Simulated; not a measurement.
Results of a calculation; reference values are marked as such.
Correlation energies from several functionals, in hartree. Species: Bi [Hg] 6p3; Fr [Rn] 7s1; Cf19+ [Xe] 4f14 5d10 6s1. Code: a radial shooting solver on a logarithmic mesh with Libxc functionals. Model: non-relativistic Kohn-Sham, exchange-only B88, spin-polarised, spherical densities, point nucleus. Every spin shell is full or empty, so the densities are truly spherical. Functionals are evaluated on that one density, not self-consistently.

[
 {"functional": "PW92", "Bi": "-8.6250", "Fr": "-9.0757", "Cf19+": "-9.1627"},
 {"functional": "VWN5", "Bi": "-8.6602", "Fr": "-9.1116", "Cf19+": "-9.1976"},
 {"functional": "Wigner", "Bi": "-4.4144", "Fr": "-4.6652", "Cf19+": "-4.3394"},
 {"functional": "Chachiyo", "Bi": "-8.5306", "Fr": "-8.9792", "Cf19+": "-9.0838"},
 {"functional": "PBE", "Bi": "-5.0884", "Fr": "-5.3659", "Cf19+": "-5.2813"},
 {"functional": "PBEsol", "Bi": "-5.6943", "Fr": "-6.0015", "Cf19+": "-5.9046"},
 {"functional": "LYP", "Bi": "-4.4747", "Fr": "-4.7023", "Cf19+": "-4.5475"},
 {"functional": "AM05", "Bi": "-8.1337", "Fr": "-8.5618", "Cf19+": "-8.6705"},
 {"functional": "revTPSS", "Bi": "-5.1275", "Fr": "-5.4076", "Cf19+": "-5.3086"},
 {"functional": "SCAN", "Bi": "-5.1205", "Fr": "-5.3963", "Cf19+": "-5.2799"},
 {"functional": "r2SCAN", "Bi": "-5.1383", "Fr": "-5.4168", "Cf19+": "-5.2921"},
 {"functional": "Tao-Mo", "Bi": "-4.9732", "Fr": "-5.2466", "Cf19+": "-5.1786"}
]

Time and hardware: 3 timed runs behind this took 0.23 to 0.26 s of wall time each, on one thread (processor not recorded).
